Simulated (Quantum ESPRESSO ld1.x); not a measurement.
The run below uses ld1.x (Quantum ESPRESSO 7.5).

```
 &input
    atom='Pa',
    iswitch=1,
    rel=2,
    dft='REVPBE',
    config='[Ar] 3d9 4s0 4p0',
    rel_dist='energy',
    verbosity='high',
    lsmall=.true.,
    prefix='ld1',
    max_out_wfc=37,
    file_charge='ld1.rho',
 /
```

Command: `OMP_NUM_THREADS=1 ld1.x < ld1.in > ld1.out`

Output (excerpt):

```
     Program LD1 v.7.5 starts

     --------------------------- All-electron run ----------------------------

     dirac relativistic calculation

     atomic number is 91.00
     dft =REVPBE   lsd =0 sic =0 latt =0  beta=0.20 tr2=1.0E-14
     Exchange-correlation= REVPBE
                           (   1   4   4   4   0   0   0)
     mesh =2141 r(mesh) = 100.39782 a.u. xmin = -8.00 dx = 0.00800
     1 Ry =  13.60569312 eV, c = 137.03599908

     n l j   nl                  e(Ry)          e(Ha)          e(eV)
     Spin orbit split results
     1 0 0.5 1S 1( 2.00)   -8602.168236434   -4301.084118217-117038.4612173
     2 0 0.5 2S 1( 2.00)   -1845.686550133    -922.843275067 -25111.8448024
     2 1 0.5 2P 1( 2.00)   -1791.604516482    -895.802258241 -24376.0212490
     2 1 1.5 2P 1( 4.00)   -1523.084827253    -761.542413627 -20722.6247599
     3 0 0.5 3S 1( 2.00)    -671.525255838    -335.762627919  -9136.5665553
     3 1 0.5 3P 1( 2.00)    -648.205938983    -324.102969491  -8819.2910863
     3 1 1.5 3P 1( 4.00)    -582.772584936    -291.386292468  -7929.0249511
     3 2 1.5 3D 1( 4.00)    -547.889168501    -273.944584251  -7454.4118920
     3 2 2.5 3D 1( 5.00)    -534.194371800    -267.097185900  -7268.0846907
     4 0 0.5 4S 1( 0.00)    -339.245972316    -169.622986158  -4615.6765925
     4 1 0.5 4P 1( 0.00)    -329.072998321    -164.536499160  -4477.2662302
     4 1 1.5 4P 1( 0.00)    -305.436436883    -152.718218441  -4155.6744288
     Averaged results
     1 0     1S 1( 2.00)   -8602.168236434   -4301.084118217-117038.4612173
     2 0     2S 1( 2.00)   -1845.686550133    -922.843275067 -25111.8448024
     2 1     2P 1( 6.00)   -1612.591390330    -806.295695165 -21940.4235896
     3 0     3S 1( 2.00)    -671.525255838    -335.762627919  -9136.5665553
     3 1     3P 1( 6.00)    -604.583702952    -302.291851476  -8225.7803295
     3 2     3D 1( 9.00)    -539.672290481    -269.836145240  -7342.6155713
     4 0     4S 1( 0.00)    -339.245972316    -169.622986158  -4615.6765925
     4 1     4P 1( 0.00)    -313.315290696    -156.657645348  -4262.8716959

     final scf error:  7.2E-15 reached in  21 iterations

     Etot =  -47084.948788 Ry,  -23542.474394 Ha, -640623.363925 eV

     Ekin =   58721.566190 Ry,   29360.783095 Ha,  798947.609288 eV
     Encl = -112053.755987 Ry,  -56026.877993 Ha,-1524569.017235 eV
     Eh   =    6865.516080 Ry,    3432.758040 Ha,   93410.104910 eV
     Exc  =    -618.275071 Ry,    -309.137536 Ha,   -8412.060888 eV

     normalization and overlap integrals

     s(1S/1S) =  1.000000  <r> =   0.0139  <r2> =    0.0003  r(max) =   0.0083
     LC norm =  0.87550645 + SC norm =  0.12449355 =  1.00000000
     s(2S/2S) =  1.000000  <r> =   0.0573  <r2> =    0.0040  r(max) =   0.0491
     LC norm =  0.97058259 + SC norm =  0.02941741 =  1.00000000
     s(2P/2P) =  1.000000  <r> =   0.0464  <r2> =    0.0027  r(max) =   0.0359
     LC norm =  0.97051574 + SC norm =  0.02948426 =  1.00000000
     s(2P/2P) =  1.000000  <r> =   0.0565  <r2> =    0.0039  r(max) =   0.0442
     LC norm =  0.97491878 + SC norm =  0.02508122 =  1.00000000
     s(3S/3S) =  1.000000  <r> =   0.1459  <r2> =    0.0245  r(max) =   0.1377
     LC norm =  0.98942238 + SC norm =  0.01057762 =  1.00000000
     s(3P/3P) =  1.000000  <r> =   0.1368  <r2> =    0.0219  r(max) =   0.1271
     LC norm =  0.98950082 + SC norm =  0.01049918 =  1.00000000
     s(3P/3P) =  1.000000  <r> =   0.1533  <r2> =    0.0272  r(max) =   0.1433
     LC norm =  0.99071043 + SC norm =  0.00928957 =  1.00000000
     s(3D/3D) =  1.000000  <r> =   0.1316  <r2> =    0.0202  r(max) =   0.1100
     LC norm =  0.99090135 + SC norm =  0.00909865 =  1.00000000
     s(3D/3D) =  1.000000  <r> =   0.1365  <r2> =    0.0216  r(max) =   0.1145
     LC norm =  0.99120560 + SC norm =  0.00879440 =  1.00000000
     s(4S/4S) =  1.000000  <r> =   0.2850  <r2> =    0.0917  r(max) =   0.2851
     LC norm =  0.99497545 + SC norm =  0.00502455 =  1.00000000
     s(4P/4P) =  1.000000  <r> =   0.2790  <r2> =    0.0886  r(max) =   0.2784
     LC norm =  0.99504848 + SC norm =  0.00495152 =  1.00000000
     s(4P/4P) =  1.000000  <r> =   0.3016  <r2> =    0.1033  r(max) =   0.3040
     LC norm =  0.99544489 + SC norm =  0.00455511 =  1.00000000

     LC charge = 26.37320619 + SC charge =  0.62679381 = 27.00000000

     ------------------------ End of All-electron run ------------------------
```

Run on one thread of a shared host, so times are rough (Intel(R) Xeon(R) Processor @ 2.60GHz): 0.4 s of CPU time, 1.5 s wall, 21 iterations on 2141 mesh points.
